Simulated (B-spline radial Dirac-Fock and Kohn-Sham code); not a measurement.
Radiative decay of the M5 hole in Th⁴⁺

System: Th⁴⁺, configuration [Xe] 4f14 5d10 6s2 6p6, inside a Watson sphere of charge -4 and radius 2.2 Å (a model of the Madelung potential; inside it an electron's potential energy is raised by 26.2 eV).

Level of theory: one-electron (LDA, Dirac) transition rates at Dirac-Fock energies; a radial atomic solver.

```
 line  multipole  energy (eV)  rate (s⁻¹)  share (%)
  Mζ1         E1       2360.8    6.09e+12       2.81
  Mα2         E1       2989.8    1.01e+13       4.68
  Mα1         E1       2999.0    1.99e+14       91.7
M5-O3         E1       3145.5    1.38e+12      0.637
M5-P3         E1       3320.9    2.70e+11      0.125
```

The listed lines hold 100.0 % of the radiative rate. The radiative width is 0.143 eV in the length form and 0.143 eV in the velocity form; the two differ because the transition energies are not eigenvalue differences of the potential that gave the orbitals.

Values without a named source are computed, but for edge energies of neutral atoms, which are taken from tables.
